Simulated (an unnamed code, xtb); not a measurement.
## Isomers of CHFOSe in order of energy

6 gas-phase structures of CHFOSe, found in a search over its isomers (lower ones may exist). Each was relaxed with GFN2-xTB; where two conformers were screened, the lower at r2SCAN-D4/def2-SVP is listed:

A. `OC(F)=[Se]`, a singlet
B. `O=C[Se]F`, a singlet
C. `F/C=[O+]/[Se-]`, a singlet
D. `F[C@@H]1O[Se]1`, a singlet
E. `O=C(F)[SeH]`, a singlet
F. `F/C=[O+]\[Se-]`, a singlet

**Question.** Estimate their order in r2SCAN-D4/def2-SVP energy at these geometries, lowest first.

**Answer.** Calculated order at r2SCAN-D4/def2-SVP: E (0.0), A (9.7), B (29.3), D (44.5), F (54.1), C (55.6) kcal/mol.

Energies above the lowest of each column, in kcal/mol; the last columns are at B3LYP/6-31G* geometries and were run for some of them only (a dash: not run or not comparable):

```csv
structure,GFN2-xTB,HF/STO-3G,r2SCAN-D4/def2-SVP,B3LYP/6-31G*,CCSD(T)/def2-TZVPP
E,0.0,0.0,0.0,0.0,0.0
A,4.2,3.6,9.7,10.3,9.7
B,6.1,30.0,29.3,22.8,23.9
D,15.1,26.6,44.5,–,–
F,25.9,47.8,54.1,–,–
C,27.8,48.3,55.6,–,–
```

Every level run on E puts it lowest or level with the lowest. Some further structures that were screened fall inside this span and aren't listed. Flexible structures stand in one conformer each, not always the lowest. Frequencies (B3LYP/6-31G*) were run for A, B, E alone.

Over these structures GFN2-xTB departs from r2SCAN-D4/def2-SVP by 10.8 kcal/mol on average once a common shift is removed. The r2SCAN-D4/def2-SVP energy: about 1.8 s on a shared host (unnamed code, xtb 6.7.1 (Pople sets with spherical d functions)).

Hardware used for the timed runs behind this: one thread of Arm Neoverse V1. The machines were shared with other jobs. The unnamed code was a development build.
